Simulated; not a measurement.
C4H9LiO, charge +1, doublet, geometry from GFN2-xTB (such geometries of metal compounds can be far from the true shape) (a state made from the parent by changing its charge; the spin is typed, not shown lowest); WB97X/6-31G run with an electronic-structure code.

Starting point, a job that works:

The input:
Input:
```yaml
crystal:
  periodic: [false, false, false]
  atoms:
    - {symbol: Li, position_ang: [1.00275402, 1.90289940, 1.94010571]}
    - {symbol: O, position_ang: [0.42811941, 0.81981246, 0.84106518]}
    - {symbol: C, position_ang: [-0.07634044, -0.06171066, -0.00743218]}
    - {symbol: C, position_ang: [1.01719818, -1.15247791, -0.34195455]}
    - {symbol: C, position_ang: [-1.36757166, -0.71656562, 0.44818983]}
    - {symbol: C, position_ang: [-0.26881521, 0.62624137, -1.41888001]}
    - {symbol: H, position_ang: [0.63507046, -1.83349040, -1.09361338]}
    - {symbol: H, position_ang: [1.21378005, -1.68000699, 0.58880178]}
    - {symbol: H, position_ang: [1.93137196, -0.67982516, -0.68895318]}
    - {symbol: H, position_ang: [-1.20791031, -1.24093350, 1.39012098]}
    - {symbol: H, position_ang: [-1.73909090, -1.41960691, -0.29026196]}
    - {symbol: H, position_ang: [-2.12734785, 0.04276591, 0.63187034]}
    - {symbol: H, position_ang: [0.65988777, 1.08476246, -1.74564783]}
    - {symbol: H, position_ang: [-1.02408265, 1.39647012, -1.27974469]}
    - {symbol: H, position_ang: [-0.60172127, -0.11025644, -2.14094915]}
basis:
  gaussian:
    orbitals: 6-31G
hamiltonian:
  xc: {name: wB97X}
total_charge: 1
magnetization: {spin_polarized: true, initial_magnetization: 1}
```

It converges to -240.22888 Eh.

Edit:
```diff
 total_charge: 1
-magnetization: {spin_polarized: true, initial_magnetization: 1}
+magnetization: {spin_polarized: true, initial_magnetization: 2}
```

### Question
What happens when this is run?

### Answer
initial_magnetization was given the multiplicity, not the unpaired electrons. The program stops before any SCF cycle: `Error: a molecule whose nuclei and cores have a total charge of 44 cannot have a net charge of 1 together with 2 unpaired electrons`.

Edit:
Input:
```diff
   atoms:
-    - {symbol: Li, position_ang: [1.00275402, 1.90289940, 1.94010571]}
-    - {symbol: O, position_ang: [0.42811941, 0.81981246, 0.84106518]}
-    - {symbol: C, position_ang: [-0.07634044, -0.06171066, -0.00743218]}
-    - {symbol: C, position_ang: [1.01719818, -1.15247791, -0.34195455]}
-    - {symbol: C, position_ang: [-1.36757166, -0.71656562, 0.44818983]}
-    - {symbol: C, position_ang: [-0.26881521, 0.62624137, -1.41888001]}
-    - {symbol: H, position_ang: [0.63507046, -1.83349040, -1.09361338]}
-    - {symbol: H, position_ang: [1.21378005, -1.68000699, 0.58880178]}
-    - {symbol: H, position_ang: [1.93137196, -0.67982516, -0.68895318]}
-    - {symbol: H, position_ang: [-1.20791031, -1.24093350, 1.39012098]}
-    - {symbol: H, position_ang: [-1.73909090, -1.41960691, -0.29026196]}
-    - {symbol: H, position_ang: [-2.12734785, 0.04276591, 0.63187034]}
-    - {symbol: H, position_ang: [0.65988777, 1.08476246, -1.74564783]}
-    - {symbol: H, position_ang: [-1.02408265, 1.39647012, -1.27974469]}
-    - {symbol: H, position_ang: [-0.60172127, -0.11025644, -2.14094915]}
+    - {symbol: Li, position_ang: [1.89493047, 3.59595871, 3.66626844]}
+    - {symbol: O, position_ang: [0.80902843, 1.54922102, 1.58938284]}
+    - {symbol: C, position_ang: [-0.14426252, -0.11661625, -0.01404478]}
+    - {symbol: C, position_ang: [1.92222597, -2.17786761, -0.64620045]}
+    - {symbol: C, position_ang: [-2.58433589, -1.35411277, 0.84695603]}
+    - {symbol: C, position_ang: [-0.50798713, 1.18342468, -2.68129462]}
+    - {symbol: H, position_ang: [1.20010924, -3.46479471, -2.06662977]}
+    - {symbol: H, position_ang: [2.29371187, -3.17475310, 1.11267411]}
+    - {symbol: H, position_ang: [3.64976405, -1.28468337, -1.30193282]}
+    - {symbol: H, position_ang: [-2.28261967, -2.34502445, 2.62694793]}
+    - {symbol: H, position_ang: [-3.28640551, -2.68266826, -0.54851561]}
+    - {symbol: H, position_ang: [-4.02010481, 0.08081586, 1.19406189]}
+    - {symbol: H, position_ang: [1.24700716, 2.04990396, -3.29879631]}
+    - {symbol: H, position_ang: [-1.93523574, 2.63894607, -2.41836697]}
+    - {symbol: H, position_ang: [-1.13708840, -0.20835448, -4.04580754]}
 basis:
```

### Question
What does the program do after this edit?

### Answer
Coordinates in bohr were typed under position_ang. The run ends without an error, but with the wrong result: -238.37025 Eh against -240.22888 Eh for the correct input (1166.3 kcal/mol). Signs: <S^2> 5.61 in place of 0.76.

Edit:
```diff
 crystal:
-  periodic: [false, false, false]
+  periodic: [true, true, true]
   atoms:
```

### Question
What does the program do after this edit?

### Answer
periodic was left true beside a Gaussian basis. The program stops before any SCF cycle: `Error: YAML parse error: error: line 2 column 3: crystal: missing field 'lattice' (a structure is typed as 'lattice' and 'atoms', a molecule's as 'atoms' in Å alone, or read from a run's directory, 'checkpoint')`.

Edit:
```diff
   xc: {name: wB97X}
-total_charge: 1
+total_charge: 2
 magnetization: {spin_polarized: true, initial_magnetization: 1}
```

### Question
Predict the outcome of the edited job.

### Answer
The charge was typed as 2. The program stops before any SCF cycle: `Error: a molecule whose nuclei and cores have a total charge of 44 cannot have a net charge of 2 together with 1 unpaired electrons`.

Edit:
```diff
 magnetization: {spin_polarized: true, initial_magnetization: 1}
+scf:
+  occupations: {method: fixed}
```

### Question
What does the program do after this edit?

### Answer
A plane-wave key was typed in a Gaussian-basis run. The program stops before any SCF cycle: `Error: invalid value for 'basis.gaussian': such a run doesn't read scf.occupations; remove what it names`.
